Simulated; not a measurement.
Starting geometry of a relaxation: Hydronium (intended: SMILES [OH3+]), all coordinates scaled by 0.88.

```xyz
4

O      0.0014     0.0038     0.1866
H     -0.4986    -0.6648    -0.0427
H     -0.3270     0.7584    -0.0821
H      0.8242    -0.0974    -0.0618
```
Charge +1, spin multiplicity 1.

The numbers are results of Hartree-Fock/def2-TZVP, restricted, not measurements.

After 3 energy evaluations the energy has fallen by 0.96 eV and the intended bonds are there. The end point (C3v): minimum.

Final geometry:
```xyz
4

O      0.0005     0.0048     0.1762
H     -0.5581    -0.7482    -0.0369
H     -0.3680     0.8547    -0.0809
H      0.9256    -0.1114    -0.0584
```

Bonds are judged by distance (1.2 times the sum of covalent radii, 1.32 for bridging hydrogen, 1.5 where pieces are held stiffly; atoms across a flat four-ring of two O, N, S or halogen bridges, and doubly bridged s-block atoms, are not joined).
